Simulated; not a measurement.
```yaml
crystal:
  periodic: [false, false, false]
  atoms:
    - {symbol: Zn, position_ang: [-0.006608, 1.679301, -0.097571]}
    - {symbol: Se, position_ang: [1.807235, 0.743567, -1.507331]}
    - {symbol: Zn, position_ang: [-0.243539, -0.651660, -1.531543]}
    - {symbol: Se, position_ang: [-2.174268, 0.764194, -0.882955]}
    - {symbol: Zn, position_ang: [-1.231802, -0.506775, 1.027343]}
    - {symbol: Se, position_ang: [0.357345, 0.956061, 2.247061]}
    - {symbol: Zn, position_ang: [1.481951, -0.520854, 0.601769]}
    - {symbol: Se, position_ang: [0.009687, -2.463815, 0.143227]}
basis:
  gaussian: {orbitals: def2-TZVP}
magnetization: {spin_polarized: true, initial_magnetization: 2}
hamiltonian: {xc: pbe0, dispersion: d4}
scf: {omitted_lower_state_checks: [starts]}
output: {orbitals: {seedname: orbitals}}
```

```sh
$ dft run in.yaml --threads 4 --pin off --events-out ev --progress --plain --max-ram 6963MiB
```

Does this run fit into the memory that it is given?

No. It has 384 basis functions, and the program plans for 9 GiB where 7 GiB are given.

Run time: the PBE0-D4/def2-TZVP single point behind this (8 atoms in its input) lasted 7.5 s of wall time on 4 threads of Arm Neoverse V1. The host was shared, so the time is rough. The program was a development build.
